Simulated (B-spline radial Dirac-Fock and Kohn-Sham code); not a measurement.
Method: Dirac-Fock (average of configuration) total-energy differences with a finite nucleus, the Breit interaction including its frequency dependence, and self-energy and vacuum-polarisation corrections. Computed with a radial B-spline solver. Free neutral atoms.

Q: Order these X-ray lines by photon energy, lowest first.
A. Ra Lβ7
B. U Lα1
C. Yb Lβ2
D. Er Lβ7
E. U Lβ3
F. As Kβ1

A: D (8297.4 eV), C (8752.7 eV), F (11722.9 eV), B (13612.8 eV), A (15187.1 eV), E (17454.1 eV).
